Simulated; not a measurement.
## A basis-limit estimate, worked out

An elementary step of CH8BNO2, singlet (BNH₄O₂ ([NH2][B]([OH])[OH]) + CH₄ → CH₅BO₂ ([CH3][B]([OH])[OH]) + NH₃ (still joined by a long B–N bond); B–N, H–C broken or loosened, B–C, N–H formed or tightened). “Start” and “end” are the PBE0-D4/def2-TZVP structures reached by relaxing down either side of its saddle point, with the molecules still in contact.

Computed with an electronic-structure code (basis: def2-TZVPP and def2-QZVPP); correlated methods freeze the cores.

Energies in eV:

| quantity | end | start |
| --- | --- | --- |
| Hartree–Fock, triple zeta (X = 3) | -7391.16970 | -7392.49925 |
| Hartree–Fock, quadruple zeta (X = 4) | -7391.51716 | -7392.87058 |
| MP2 correlation, X = 3 | -27.42805 | -26.95903 |
| MP2 correlation, X = 4 | -29.43308 | -28.97046 |
| CCSD(T) correlation, X = 3 | -29.33651 | -28.88437 |

Problem. Work out the step energy at the basis limit: extrapolate Hartree–Fock as E(X) = E∞ + A exp(−7.88 √X) and the MP2 correlation as E(X) = E∞ + B X^−2.97 (the exponents that Neese and Valeev fitted for def2-TZVPP and QZVPP), then add CCSD(T) − MP2 in triple zeta.

Solution. Each step is linear, so take the differences first (end − start): Hartree–Fock 1.32955 (X = 3) and 1.35342 (X = 4); MP2 correlation -0.46902 and -0.46262; CCSD(T) correlation -0.45214.
Two points give E∞ = E(4) + w [E(4) − E(3)], with w = 1/(exp(7.88 (2 − √3)) − 1) = 0.1377 for Hartree–Fock and w = 1/((4/3)^2.97 − 1) = 0.7407 for the correlation.
Hartree–Fock: 1.35342 + 0.1377 × 0.02387 = 1.3567 eV.
MP2 correlation: -0.46262 + 0.7407 × 0.00640 = -0.4579 eV.
CCSD(T) − MP2: -0.45214 − (-0.46902) = 0.0169 eV.
Sum: 1.3567 + (-0.4579) + 0.0169 = 0.9157 eV, or 21.12 kcal/mol. Plain CCSD(T) in triple zeta gives 0.8774 eV, so the larger basis shifts the result by 0.0383 eV.

T1 diagnostic: at most 0.011.

Labels in which every atom is bracketed show which atoms are joined, not bond orders.

For scale, one of the runs: CCSD(T)/def2-TZVPP, 267 basis functions, launched by `dft run in.yaml --threads 8 --pin off --events-out ev --progress --plain --max-ram 19148MiB`. Time: 2 min of wall clock on 8 CPU threads of a Oxide Virtual Turin-like; the host was shared. Peak host memory: 7.4 GiB.
